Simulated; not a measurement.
Trial structure: [Cl3OSi]−, multiplicity 1.

```xyz
5

O      0.0301     0.0115     1.7336
Si     0.0112     0.0004     0.2224
Cl     1.8014    -0.5997    -0.6906
Cl    -0.4053     1.8218    -0.6396
Cl    -1.4375    -1.2339    -0.6258
```
Charge -1, spin multiplicity 1.

Method: PBE0/def2-TZVPD, unrestricted as run.

After 5 energy evaluations the energy has fallen by 1.03 kcal/mol and the intended bonds are there. The end point (C3v): minimum.

Final geometry:
Bond lengths (Å): O1–Si2 1.528, Si2–Cl3 2.106, Si2–Cl4 2.106, Si2–Cl5 2.106; angles (°): O1–Si2–Cl3 116.3, O1–Si2–Cl4 116.3, O1–Si2–Cl5 116.3, Cl3–Si2–Cl4 101.9, Cl3–Si2–Cl5 101.9, Cl4–Si2–Cl5 101.9.

No other multiplicity that converged ends lower. At the end point <S²> = 0.00. Bonds are judged by distance (1.2 times the sum of covalent radii, 1.32 for bridging hydrogen, 1.5 where pieces are held stiffly; atoms across a flat four-ring of two O, N, S or halogen bridges, and doubly bridged s-block atoms, are not joined).

The first relaxation and Hessian took roughly 10 core-minutes.
